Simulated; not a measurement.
Species: Db+. Configuration: [Rn] 5f14 6d2 7p2 (not the ground configuration).

Method: scalar-relativistic Kohn-Sham, PBE, spin-unpolarised, spherical densities, finite nucleus; Fermi nuclear charge, rms radius 5.96 fm (estimated from 0.836 A^(1/3) + 0.57 fm); computed with a radial shooting solver on a logarithmic mesh with Libxc functionals.

Energy parts (hartree):
total: -39447.4655
kinetic: 49648.9946
electron-nucleus: -102796.8702
Hartree: 14303.3030
exchange-correlation: -602.8928

Orbitals (lengths in bohr, moments of r in powers of bohr; r(max) is where P^2 peaks):
| orbital | occ. | eigenvalue (hartree) | <r^2> | <1/r> | <r> | r(max) |
|---|---|---|---|---|---|---|
| 1s | 2 | -5940.207 | 0.0001756 | 159.7 | 0.01105 | 0.006214 |
| 2s | 2 | -1172.735 | 0.002575 | 37.73 | 0.04635 | 0.03880 |
| 2p | 6 | -919.2990 | 0.002515 | 28.72 | 0.04520 | 0.03476 |
| 3s | 2 | -308.5829 | 0.01660 | 13.66 | 0.1202 | 0.1112 |
| 3p | 6 | -240.2158 | 0.01901 | 11.20 | 0.1279 | 0.1176 |
| 3d | 10 | -192.7880 | 0.01607 | 10.19 | 0.1173 | 0.09689 |
| 4s | 2 | -84.94520 | 0.07467 | 5.990 | 0.2572 | 0.2463 |
| 4p | 6 | -62.74941 | 0.09123 | 5.039 | 0.2835 | 0.2703 |
| 4d | 10 | -44.67195 | 0.09841 | 4.531 | 0.2927 | 0.2727 |
| 4f | 14 | -26.99532 | 0.09104 | 4.187 | 0.2805 | 0.2316 |
| 5s | 2 | -20.70035 | 0.2971 | 2.803 | 0.5155 | 0.4962 |
| 5p | 6 | -13.47235 | 0.3899 | 2.345 | 0.5894 | 0.5605 |
| 5d | 10 | -7.12252 | 0.5163 | 1.982 | 0.6746 | 0.6209 |
| 5f | 14 | -1.32449 | 0.9576 | 1.467 | 0.8963 | 0.7216 |
| 6s | 2 | -3.54085 | 1.373 | 1.209 | 1.109 | 1.022 |
| 6p | 6 | -1.80944 | 2.203 | 0.9257 | 1.401 | 1.247 |
| 6d | 2 | -0.49596 | 5.566 | 0.5827 | 2.188 | 1.744 |
| 7p | 2 | -0.30452 | 17.10 | 0.3163 | 3.908 | 3.455 |

The highest occupied level is 7p at -8.286 eV. Summed over all electrons, <r^2> = 86.09 bohr^2, which gives a Langevin (diamagnetic) susceptibility term of -68.2 x 10^-6 cm^3/mol.

Run time: the calculation behind this took 0.22 s on one thread (processor not recorded).
